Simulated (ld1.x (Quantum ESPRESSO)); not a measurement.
## PBEsol ultrasoft dataset for argon, scalar-relativistic all-electron reference.

The input file (ld1.x (Quantum ESPRESSO) 7.5):

```
&input
   title='Ar', zed=18., rel=1, dft='PBESOL', iswitch=3,
   config='[Ar] 3d-2',
   nld=3, rlderiv=0.85, eminld=-24.0, emaxld=5.0, deld=0.1
 /
 &inputp
   pseudotype=3, tm=.true., lloc=-1, rcloc=0.70,
   nlcc=.true.,
   which_augfun='PSQ', rmatch_augfun_nc=.true.,
   file_pseudopw='Ar.UPF', file_wfcaegen='ae.wfc', file_wfcncgen='nc.wfc', file_beta='beta', file_chi='chi', file_wfcusgen='us.wfc'
 /
6
2S  1  0   2.00   0.00  0.65  0.75  0.0
3S  2  0   2.00   0.00  0.65  0.75  0.0
2P  2  1   6.00   0.00  0.55  0.65  0.0
3P  3  1   6.00   0.00  0.55  0.65  0.0
3D  3  2  -2.00   0.35  0.60  0.65  0.0
3D  3  2  -2.00   0.80  0.60  0.65  0.0
 &test
   configts(1)='2s2 2p6 3s2 3p6'
 /
```

Command:

```bash
ld1.x < Ar.in > Ar.out
```

Resulting log (shortened: banner, matrices, multipoles, cross overlaps and the repeated all-electron block are left out):

```
Program LD1 v.7.5
     --------------------------- All-electron run ----------------------------

     Ar
     scalar relativistic calculation

     atomic number is 18.00
     dft =PBESOL   lsd =0 sic =0 latt =0  beta=0.20 tr2=1.0E-14
     Exchange-correlation= PBESOL
                           (   1   4  10   8   0   0   0)
     mesh =1161 r(mesh) = 100.44680 a.u. xmin = -7.00 dx = 0.01250
     1 Ry =  13.60569312 eV, c = 137.03599908

     n l     nl                  e(Ry)          e(Ha)          e(eV)
     1 0     1S 1( 2.00)      -228.9909      -114.4954     -3115.5797
     2 0     2S 1( 2.00)       -21.7887       -10.8944      -296.4507
     2 1     2P 1( 6.00)       -16.8795        -8.4398      -229.6579
     3 0     3S 1( 2.00)        -1.7787        -0.8894       -24.2008
     3 1     3P 1( 6.00)        -0.7521        -0.3761       -10.2330

     final scf error:  4.4E-15 reached in  19 iterations

     Etot =   -1056.968901 Ry,    -528.484450 Ha,  -14380.794503 eV

     Ekin =    1062.299987 Ry,     531.149993 Ha,   14453.327624 eV
     Encl =   -2523.636528 Ry,   -1261.818264 Ha,  -34335.824159 eV
     Eh   =     464.463972 Ry,     232.231986 Ha,    6319.354270 eV
     Exc  =     -60.096331 Ry,     -30.048165 Ha,    -817.652237 eV

     normalization and overlap integrals

     s(1S/1S) =  1.000000  <r> =   0.0858  <r2> =    0.0099  r(max) =   0.0563
     s(2S/2S) =  1.000000  <r> =   0.4146  <r2> =    0.2040  r(max) =   0.3403
     s(2P/2P) =  1.000000  <r> =   0.3770  <r2> =    0.1767  r(max) =   0.2821
     s(3S/3S) =  1.000000  <r> =   1.4076  <r2> =    2.3084  r(max) =   1.1731
     s(3P/3P) =  1.000000  <r> =   1.6638  <r2> =    3.3427  r(max) =   1.2964

     ------------------------ End of All-electron run ------------------------

     --------------------- Generating US pseudopotential ---------------------

      Generating local potential from pseudized AE potential:
      Matching radius rcloc =   0.7000

      Local pseudo, rcloc= 0.694 Estimated cut-off energy=    50.03 Ry

      Computing core charge for nlcc:

       r > 0.11 : true rho core
       r < 0.11 : rho core = a sin(br)/r    a= 140.20  b=  21.53

      Integrated core pseudo-charge :   1.25
      Wfc-us  2S rcutus= 0.748  Estimated cut-off energy=    96.28 Ry
      Wfc-us  3S rcutus= 0.748  Estimated cut-off energy=   202.93 Ry
      Wfc-us  2P rcutus= 0.644  Estimated cut-off energy=   199.34 Ry
      Wfc-us  3P rcutus= 0.644  Estimated cut-off energy=   383.07 Ry
      Wfc-us  3D rcutus= 0.644  Estimated cut-off energy=   254.11 Ry
      Wfc-us  3D rcutus= 0.644  Estimated cut-off energy=   254.64 Ry

     Q pseudized with Bessel functions
     Expected ecutrho=    1182.3943 due to l1=  2   l2=  2

     ------------------- End of pseudopotential generation -------------------

     Computing logarithmic derivative in   0.85291
     Computing logarithmic derivative in   0.85291
     Computing the partial wave expansion
     R is outside the sphere for l=    0 j= 0.00
     R is outside the sphere for l=    0 j= 0.00
     R is outside the sphere for l=    1 j= 0.00
     R is outside the sphere for l=    1 j= 0.00
     R is outside the sphere for l=    2 j= 0.00
     R is outside the sphere for l=    2 j= 0.00

     ---------------------- Testing the pseudopotential ----------------------

     Ar
     scalar relativistic calculation

     atomic number is 18.00   valence charge is 16.00
     dft =PBESOL   lsd =0 sic =0 latt =0  beta=0.20 tr2=1.0E-14
     mesh =1161 r(mesh) = 100.44680 xmin = -7.00 dx = 0.01250

     n l     nl             e AE (Ry)        e PS (Ry)    De AE-PS (Ry)
     1 0     2S   1( 2.00)      -21.78873      -21.78721       -0.00151
     2 1     2P   1( 6.00)      -16.87955      -16.87799       -0.00156
     2 0     3S   1( 2.00)       -1.77872       -1.77855       -0.00017
     3 1     3P   1( 6.00)       -0.75211       -0.75191       -0.00020

     eps = 3.5E-15  iter =  8

     Etot =   -1056.968901 Ry,    -528.484450 Ha,  -14380.794503 eV
     Etotps =  -437.462419 Ry,    -218.731210 Ha,   -5951.979430 eV

     Ekin =     205.162773 Ry,     102.581387 Ha,    2791.381733 eV
     Encl =    -844.264571 Ry,    -422.132285 Ha,  -11486.804665 eV
     Ehrt =     286.500212 Ry,     143.250106 Ha,    3898.033970 eV
     Ecxc =     -47.064777 Ry,     -23.532389 Ha,    -640.348917 eV
     (Ecc =      -8.580529 Ry,      -4.290265 Ha,    -116.744050 eV)
     Epseu=     -37.796057 Ry,     -18.898028 Ha,    -514.241551 eV

     ---------------------- End of pseudopotential test ----------------------
```

The ghost test of this file was not conclusive. Its overlap operator is not positive definite in a basis up to 400 Ry (lowest eigenvalue s -0.13), so the file is unfit for use: the generalised eigenproblem breaks down once the basis is large enough, and its test numbers describe a broken file.

Generation and configuration tests took about 1.6 s on one core of a shared server CPU.
